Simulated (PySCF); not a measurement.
# Electronic absorption of PtCpBr(PH3)

Species: PtCpBr(PH3), C5H8BrPPt (singlet state).
Geometry (PBE0-D3(BJ)/def2-SVP, Å), atoms numbered from 1 in this order:
```
atom  x, y, z in Å
Pt1    0.2384   -0.2654   -0.6576
C2    -0.7339   -0.1111    1.3431
C3    -0.1718    1.2391    1.4292
C4     1.1938    1.1281    1.3305
C5     1.5279   -0.2932    1.2147
C6     0.3459   -1.0495    1.4145
H7    -1.7868   -0.3547    1.4861
H8    -0.7537    2.1594    1.4522
H9     1.9117    1.9435    1.2526
H10    2.5395   -0.6938    1.1591
H11    0.2687   -2.1312    1.5097
Br12   1.9615   -0.2698   -2.4046
P13   -1.3010   -0.3115   -2.2522
H14   -0.8617   -0.0415   -3.5714
H15   -2.4255    0.5523   -2.1714
H16   -1.9873   -1.5348   -2.4679
```

Method used: TDDFT B3LYP/def2-SVPD, vertical, gas phase, core orbitals frozen in the response, def2 core potentials past Kr (PySCF 2.14.0, density-fitted response routines). Spin–orbit coupling is left out.

```
state  E (eV)  ν̃ (cm⁻¹)       f  main configurations (H = HOMO, L = LUMO)
   S1    2.21      17860  0.0003                                 H→L (98%)
   S2    3.19      25730  0.0035                               H-1→L (94%)
   S3    3.37      27170  0.0042                               H-2→L (92%)
   S4    3.85      31020  0.0097                  H-3→L (64%), H-4→L (28%)
   S5    4.26      34340   0.018                  H→L+1 (70%), H-4→L (20%)
   S6    4.59      37040   0.028     H-5→L (34%), H→L+2 (21%), H→L+1 (20%)
   S7    4.64      37440   0.011                  H-5→L (54%), H→L+2 (33%)
   S8    4.83      38960   0.068      H→L+3 (51%), H→L+2 (21%), H-6→L (8%)
   S9    4.93      39790   0.085     H→L+3 (46%), H-6→L (17%), H→L+2 (15%)
  S10    5.22      42110   0.012                             H-1→L+1 (87%)
```

Triplets, Tamm–Dancoff:

```csv
state,E (eV),λ (nm),"main configurations (H = HOMO, L = LUMO)"
T1,1.74,710.9,H→L (97%)
T2,2.88,430.2,H-1→L (94%)
T3,3.00,413.7,H-2→L (89%)
T4,3.36,369.0,"H-3→L (79%), H-4→L (13%)"
```

The lowest singlet comes at 560 nm (214 kJ/mol) in the visible; it is dark (f under 0.0005); its leading configuration is HOMO→LUMO (98%). The most intense listed level is S9 at 4.93 eV (251 nm, f = 0.085), 2.72 eV above S1. For S1 the Löwdin share of platinum is 33% in HOMO and 37% in LUMO. The listed states span 3.01 eV, and the widest gap between neighbours is 0.98 eV (S1 to S2). Weighted by f, the mean energy of these states is 4.71 eV. 2 computed singlets (S1 to S2) lie in the visible range (380 to 750 nm), the largest f among them at 389 nm, f = 0.0035; light of that wavelength is violet, and its complementary colour is yellow-green; a Tamm–Dancoff triplet lies at 711 nm, without intensity as long as spin–orbit coupling is left out. All these states lie below the vertical ionisation energy of 7.28 eV (ΔSCF). Singlets were solved by full linear response, triplets in the Tamm–Dancoff approximation.

Time: 7.2 min (with the writing of density and orbital grids); peak memory 1.4 GiB. Hardware: one thread, Arm Neoverse V2 (aarch64), shared host with 32 logical CPUs at a one-minute load of 9.8.
